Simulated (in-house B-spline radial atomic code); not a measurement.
## Th IV (Th3+): [Kr] (4d3/2)3 (4d5/2)6 4f14 5s2 5p6 5d10 5f1 6s2 6p6 6d1 (with a hole in an inner shell)

Computed with a radial B-spline atomic code at the basis-set limit: Dirac-Kohn-Sham PBE0, spherical fractional occupations, Fermi nucleus of rms radius 5.7848 fm.

Effective charges: Z_r = [3n² - l(l+1)]/(2<r>) from the radius, Z_e = n√(-2ε) from the energy, and Slater's rules. Values are occupation-weighted means over j. An effective charge above Z reflects the relativistic contraction of the inner shells.

```
shell  electrons   ε (eV)  <r> (bohr)     Z_r    Z_e  Slater
   1s          2  -109920     0.01411  106.33  89.88   89.70
   2s          2   -20455     0.05846  102.63  77.55   85.85
   2p          6   -17430      0.0541   92.42  71.58   85.85
   3s          2  -5185.1       0.152   88.80  58.57   78.75
   3p          6  -4322.1      0.1549   80.68  53.47   78.75
   3d         10  -3420.2      0.1422   73.86  47.56   68.85
   4s          2  -1348.3      0.3307   72.56  39.82   62.25
   4p          6  -1059.4      0.3528   65.19  35.30   62.25
   4d          9  -720.19      0.3692   56.87  29.10   51.20
   4f         14   -382.1      0.3665   49.12  21.20   40.45
   5s          2  -323.41      0.6919   54.19  24.38   33.20
   5p          6  -231.99      0.7711   47.33  20.65   33.20
   5d         10  -123.14      0.9102   37.90  15.04   19.85
   6s          2  -72.732        1.51   35.76  13.87   12.40
   6p          6  -48.869       1.795   29.53  11.37   12.40
   5f          1  -26.194       1.439   21.89   6.94   13.00
   6d          1  -22.386       2.563   19.90   7.70    4.00
```

The least bound orbital is 6d5/2 at -22.09 eV, and it is also the most diffuse (<r> = 2.594 bohr). The part-filled 4d shell lies below the filled 6p shell in orbital energy.

For the 1s electron the small component carries 12.1 % of the norm, the zero-frequency Breit interaction raises the level by 473.4 eV, self-energy by 320.6 eV, and vacuum polarisation lowers it by 77.4 eV.

Caution: exact exchange at fractional occupations of open shells leaves self-interaction of up to several eV.

Time and hardware: the run behind this took 1.6 s on one thread (processor not recorded).
